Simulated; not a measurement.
Values are calculated unless marked as measured or tabulated.
Initial-state core-level shifts of the uranium ion U2+ when its valence configuration changes from [Rn] 5f4. Level of theory: Dirac Kohn-Sham, PBE, spin-unpolarised, spherical densities, finite nucleus; open shells fill j = l - 1/2 first; Fermi nuclear charge, rms radius 5.8571 fm (a radial shooting solver on a logarithmic mesh with Libxc functionals). Shifts are changes of the shell-averaged eigenvalues in eV (positive: less bound); the change of the density at the nucleus, which sets a Mossbauer isomer shift, is in e/bohr^3, on a base of 6.135e+06.

valence                   3s       4d       5p       5d  density at nucleus
5f3 7p1               -7.080   -7.030   -6.891   -6.681              +118.7
5f3 6d1               -4.461   -4.417   -4.290   -4.062               +80.9
5f3.5 6d0.5           -2.144   -2.126   -2.072   -1.967               +38.5
5f1 7s2 7p1          -22.315  -22.005  -21.220  -20.338              +949.8
5f3 7s1               -6.181   -6.128   -5.993   -5.785              +319.4
5f2 7s1 7p1          -14.292  -14.141  -13.746  -13.240              +495.0
5f2 7p2              -15.171  -15.020  -14.617  -14.107              +270.2
5f1.5 6d0.5 7s1 7p1  -17.166  -16.955  -16.404  -15.719              +560.1

Run times: 9 timed runs behind this took 0.26 to 0.29 s of wall time each (median 0.28 s), on one thread (processor not recorded).
